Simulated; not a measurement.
Cartesian coordinates in Å:
```
C 1.324 -1.417 0.653
O 1.128 -0.043 0.412
Si -0.049 0.635 -0.485
C -1.734 0.500 0.247
O 0.301 2.211 -0.675
Br -0.035 -0.401 -2.474
H 2.249 -1.532 1.219
H 1.411 -1.974 -0.285
H 0.501 -1.840 1.240
H -2.475 0.955 -0.412
H -2.010 -0.546 0.399
H -1.762 1.013 1.212
H 1.153 2.438 -1.051
```

Charge 0, multiplicity 1.

(1) List the B3LYP/def2-TZVPP orbital energies in eV. (Estimate.)

## Answers

(1) The program gave: Occupied: -13138.78, -1800.45, -1700.43, -1532.13, -1532.08, -1532.08, -520.83, -520.75, -278.33, -276.61, -236.22, -177.06, -176.91, -176.91, -144.76, -100.14, -100.09, -100.04, -71.36, -71.31, -71.31, -71.18, -71.18, -28.21, -27.62, -20.98, -19.47, -18.98, -15.36, -14.02, -12.73, -12.65, -11.84, -11.34, -11.13, -10.63, -9.81, -9.31, -8.94, -8.22, -8.05, -8.01. Lowest empty: 0.42, 0.91, 1.22, 1.68, 1.77, 2.48, 2.67, 2.76.

B3LYP here is the variant with VWN-RPA as its local correlation; programs differ in this.
